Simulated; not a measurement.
Reaction (ligand exchange at the Al–N bond): `[NH2][Al]([OH])[SiH3]` + CH₃OH → `C[O][Al]([OH])[SiH3]` + NH₃

Program: an electronic-structure code. Geometries: PBE0-D4/def2-TZVP. ΔE: electronic, gas phase. CCSD(T)/CBS is the MP2 limit (def2-TZVPP, def2-QZVPP) plus CCSD(T) − MP2 in def2-TZVPP, frozen cores. This one scheme is used for every species. Each species was taken in one conformer, which may not be the lowest.

```json
{"level": "SCS-MP2/def2-TZVPP", "ΔE (eV)": "-0.49"}
{"level": "CCSD/def2-TZVPP", "ΔE (eV)": "-0.48"}
```

**Question.** What does CCSD(T)/CBS give? (An estimate is asked.)

**Answer.** The calculation gave: -0.47 eV. The listed levels differ from it by -0.02, -0.01 eV.

**Question.** What do rigid-rotor, harmonic-oscillator terms from PBE0-D4/def2-TZVP frequencies (298.15 K, 1 bar) make of the CCSD(T)/CBS value? (An estimate is asked.)

**Answer.** The calculation gave: ΔZPE = -0.01 eV, ΔH = -0.45 eV, ΔS = -9 J/(mol·K), ΔG = -0.43 eV. Modes under 50 cm⁻¹ make the entropy rough.

Largest T1 diagnostic among the species: 0.013.

At CCSD(T), def2-SVP lies −0.07 eV from the extrapolated value and def2-TZVPP −0.01 eV. Leaving LDA and LC-ωPBE aside and taking each functional with its dispersion term where it has one, the values, not all of them listed here, spread over 0.07 eV, from BHLYP-D4 to revPBE-D4.

CCSD(T)/CBS has its own doubt, a few kJ/mol and more with outer-core shells, so smaller differences from it don't rank the levels.

Wall times of runs on species here (4 to 12 atoms): revPBE-D4/def2-TZVPP single point (4 runs), 0.56 to 2.9 s each; LC-wPBE/def2-TZVPP single point (3 runs), 0.75 to 3.6 s each; PBE0-D4/def2-TZVP relaxation (4 runs), 2.4 s to 1.8 min each; CCSD(T)/def2-TZVPP single point (4 runs), 1.6 s to 3.7 min each. They ran on 2 to 4 threads of AMD EPYC 7R13 or Arm Neoverse V1 (where recorded). Some hosts were shared, so the times are rough. The program was a development build.
